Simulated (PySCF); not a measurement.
Finite-field polarisability of B⁻ (boron, charge -1)

[He] 2s2 2p2, high-spin 3P determinant. Calculation: PySCF 2.14, in aug-cc-pVQZ-DK (6s5p4d3f2g, 80 functions); scalar relativity by spin-free X2C-1e. Frozen: 1s2. Energy changes in a uniform field (μhartree):

```csv
axis,F (au),HF,MP2,CCSD,CCSD(T)
x,0.0018,-99.519,-109.720,-113.738,-117.974
x,0.0036,-398.322,-439.106,-455.231,-472.169
y,0.0011,-94.672,-94.565,-109.800,-113.810
y,0.0022,-385.035,-376.358,-442.085,-457.122
```

By symmetry the remaining axis equals y.

(1) Derive α along x at CCSD(T) from the two fields.

(2) And the mean polarisability at each level?

The polarisability of an anion needs two sets of diffuse s and p functions; this basis lacks them, so these values show the method and not the converged property.

## Answers

(1) With ΔE = −αF²/2 − γF⁴/24, α = −(16 ΔE(F) − ΔE(2F))/(6F²) = 72.81 bohr³.

(2) The components xx, yy, zz at CCSD(T) are 72.81, 187.9, 187.9, the third axis being equal by symmetry to one of the two computed. Means: HF 124.2, MP2 127.0, CCSD 144.1, CCSD(T) 149.5 bohr³.
